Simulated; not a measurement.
Co19+, configuration [He] 2s2 2p4. Calculated with a radial shooting solver on a logarithmic mesh with Libxc functionals: non-relativistic Kohn-Sham, LB94 model potential, spin-polarised, spherical densities, point nucleus; open shells are filled with parallel spins first.

Normalised radial functions P(r) = r R(r), r in bohr:

| r | 2s up | 2p down | 3s up |
|---|---|---|---|
| 0.002309 | 0.1894 | 0.0033 | 0.0965 |
| 0.002888 | 0.2332 | 0.0050 | 0.1188 |
| 0.003585 | 0.2839 | 0.0077 | 0.1447 |
| 0.004485 | 0.3464 | 0.0119 | 0.1765 |
| 0.005566 | 0.4172 | 0.0181 | 0.2126 |
| 0.006963 | 0.5019 | 0.0278 | 0.2556 |
| 0.008642 | 0.5939 | 0.0418 | 0.3024 |
| 0.01081 | 0.6980 | 0.0636 | 0.3552 |
| 0.01342 | 0.8025 | 0.0946 | 0.4080 |
| 0.01679 | 0.9074 | 0.1416 | 0.4606 |
| 0.02083 | 0.9932 | 0.2068 | 0.5029 |
| 0.02607 | 1.0483 | 0.3020 | 0.5284 |
| 0.03235 | 1.0458 | 0.4283 | 0.5230 |
| 0.04047 | 0.9569 | 0.6029 | 0.4710 |
| 0.05023 | 0.7598 | 0.8183 | 0.3611 |
| 0.06284 | 0.4176 | 1.0888 | 0.1741 |
| 0.07799 | -0.0476 | 1.3821 | -0.0754 |
| 0.09758 | -0.6385 | 1.6893 | -0.3822 |
| 0.1211 | -1.2400 | 1.9413 | -0.6713 |
| 0.1515 | -1.7779 | 2.0950 | -0.8750 |
| 0.188 | -2.0858 | 2.0824 | -0.8766 |
| 0.2352 | -2.0882 | 1.8705 | -0.5911 |
| 0.292 | -1.7802 | 1.4956 | -0.0383 |
| 0.3653 | -1.2529 | 1.0159 | 0.6850 |
| 0.4533 | -0.7237 | 0.5808 | 1.2745 |
| 0.5672 | -0.3149 | 0.2555 | 1.5069 |
| 0.7039 | -0.1035 | 0.0866 | 1.2902 |
| 0.8806 | -0.0220 | 0.0194 | 0.7990 |
| 1.093 | -0.0031 | 0.0029 | 0.3584 |
| 1.367 | -0.0002 | 0.0002 | 0.1032 |
| 1.697 | 0.0000 | 0.0000 | 0.0192 |

2s up: eigenvalue -1692.3 eV, 1 radial node at r = 0.0765 bohr, <r> = 0.248 bohr, 90 % of the charge inside 0.380 bohr. 2p down: eigenvalue -1582.4 eV, 0 radial nodes, <r> = 0.214 bohr, 90 % of the charge inside 0.347 bohr. 3s up (empty): eigenvalue -690.78 eV, 2 radial nodes at r = 0.0734, 0.296 bohr, <r> = 0.593 bohr, 90 % of the charge inside 0.857 bohr.

The run behind this needed 0.1 s on one thread (processor not recorded).
